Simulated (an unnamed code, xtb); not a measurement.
# Relative energy of two isomers of C4H5Se−

Structure a: `C=C/C=C\[Se-]`, a singlet. Structure b: `CC#CC[Se-]`, a singlet. Both are isolated ions in the gas phase, relaxed with B3LYP/def2-SVPD; the shapes shown needn't be the lowest conformers.

a (Å):

```xyz
10

C    -2.5494   -0.1585    0.0059
C    -1.2217   -0.1737   -0.2685
C    -0.4243   -1.3274   -0.6002
C     0.9202   -1.3298   -0.8765
Se    2.1657    0.0816   -0.9266
H    -3.0690    0.7711    0.2480
H    -3.1498   -1.0739   -0.0045
H    -0.6689    0.7718   -0.2440
H    -0.9469   -2.2930   -0.6337
H     1.3457   -2.3145   -1.1073
```

b (Å):

```xyz
10

C    -2.5585    0.0387    0.3432
C    -1.2947   -0.5451   -0.1013
C    -0.2474   -0.9852   -0.5402
C     1.0034   -1.5133   -1.0610
Se    1.5455   -0.7684   -2.8593
H    -3.3484   -0.7243    0.4515
H    -2.9279    0.7906   -0.3755
H    -2.4590    0.5423    1.3201
H     1.8140   -1.3014   -0.3476
H     0.9264   -2.6069   -1.1558
```

Runs give these differences E(b) − E(a): GFN2-xTB +0.351 eV; HF/STO-3G +0.448 eV (at GFN2-xTB geometries); r2SCAN-D4/def2-SVPD +1.132 eV (at GFN2-xTB geometries).

Problem. Estimate E(b) − E(a) at the level CCSD(T)/def2-SVPD + ΔMP2/def2-TZVPPD.

Solution. Calculated at CCSD(T)/def2-SVPD + ΔMP2/def2-TZVPPD: E(b) − E(a) = +0.918 eV, so structure a lies lower.

How the difference moves with the method:

```
                               level         geometry  E(b) − E(a) (eV)  departure from the last row (eV)  job, with rough time for the two
                            GFN2-xTB         GFN2-xTB              +0.351                            −0.567                      optimisation
                           HF/STO-3G         GFN2-xTB              +0.448                            −0.470              single point, 0.56 s
                 r2SCAN-D4/def2-SVPD         GFN2-xTB              +1.132                            +0.214               single point, 5.8 s
                     B3LYP/def2-SVPD  B3LYP/def2-SVPD              +1.024                            +0.107                optimisation, 41 s
                        HF/def2-SVPD  B3LYP/def2-SVPD              +0.758                            −0.160           part of the CCSD(T) run
                       MP2/def2-SVPD  B3LYP/def2-SVPD              +0.806                            −0.112           part of the CCSD(T) run
                   CCSD(T)/def2-SVPD  B3LYP/def2-SVPD              +0.892                            −0.026                      single point
CCSD(T)/def2-SVPD + ΔMP2/def2-TZVPPD  B3LYP/def2-SVPD              +0.918                                               single point, 2.1 min
```

As drawn, b has 1 C–C, 1 C≡C in place of 2 C=C.

The levels shown agree on the order. The largest departure from CCSD(T)/def2-SVPD + ΔMP2/def2-TZVPPD is that of GFN2-xTB, 0.567 eV. The last row adds to CCSD(T) the change of the MP2 difference between the two basis sets, here +0.026 eV.

With thermal terms from frequencies at re-optimised GFN2-xTB minima (ideal gas, soft modes damped towards free rotors, one conformer each, 298.15 K, 1 atm): the zero-point term adds −0.007 eV; ΔH is +0.939 and ΔG +0.862 eV.

The correlated steps freeze 13 core orbitals; the filled d shell of Se is correlated, in a basis made for valence electrons. Codes used: unnamed code, xtb 6.7.1; the last row on 4 threads of Arm Neoverse V1 on a shared host.
